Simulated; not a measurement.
Start from `C[Si@H]1O[C@@H]1N` and change one atom or group to get `C[SiH]1CO1`.

PBE0-D4/def2-TZVP geometries, multiplicity 1. Each molecule was computed in one conformer, which needn't be the lowest.

```
                                                                                  property  `C[Si@H]1O[C@@H]1N`
                                          size of the dipole moment (B3LYP/def2-TZVPP) / D                 1.44
                                                        LUMO energy (PBE0/def2-TZVPP) / eV                 0.19
ideal-gas entropy at 298 K and 1 bar (rigid rotor, harmonic PBE0-D4/def2-TZVP) / J/(mol·K)                  333
                                                       HOMO–LUMO gap (PBE/def2-TZVPP) / eV                 4.85
                                                         LUMO energy (PBE/def2-TZVPP) / eV                -0.66
                                                     LUMO energy (ωB97M-V/def2-TZVPP) / eV                 1.90
```

Q: Give the same properties after the change, and the shifts. (An estimate is asked.)

A: Computed: 
```csv
property,`C[SiH]1CO1`,shift
size of the dipole moment (B3LYP/def2-TZVPP) / D,2.34,0.90
LUMO energy (PBE0/def2-TZVPP) / eV,0.12,-0.07
"ideal-gas entropy at 298 K and 1 bar (rigid rotor, harmonic PBE0-D4/def2-TZVP) / J/(mol·K)",305,-28
HOMO–LUMO gap (PBE/def2-TZVPP) / eV,5.36,0.51
LUMO energy (PBE/def2-TZVPP) / eV,-0.74,-0.08
LUMO energy (ωB97M-V/def2-TZVPP) / eV,1.84,-0.06
```

With PBE0 the HOMO falls by 0.54 eV and the LUMO falls by 0.07 eV, so the gap widens by about 0.47 eV. PBE moves the HOMO by -0.58 eV and ωB97M-V by -0.54 eV. The zero-point energy changes by -46.0 kJ/mol with -6 modes. Dipoles are sizes alone; their direction can turn.

B3LYP here is the variant with VWN-RPA as its local correlation; programs differ in this.

Positive LUMOs are unbound, so they and the gaps depend on the basis.

Wall-clock times of runs on species here (10 to 12 atoms): PBE0-D4/def2-TZVPP single point (2 runs), 1.8 to 3.1 s each; B97M-V/def2-TZVPP single point (2 runs), 3.7 to 12 s each; wB97M-V/def2-TZVPP single point (2 runs), 6 to 13 s each; PBE0-D4/def2-TZVP relaxation (2 runs), 19 to 23 s each; PBE0-D4/def2-TZVP vibrational analysis (2 runs), 96 s to 2.3 min each. They ran on 2 to 4 threads of Arm Neoverse V2 (where recorded). Some hosts were shared with other jobs. The program was a development build.
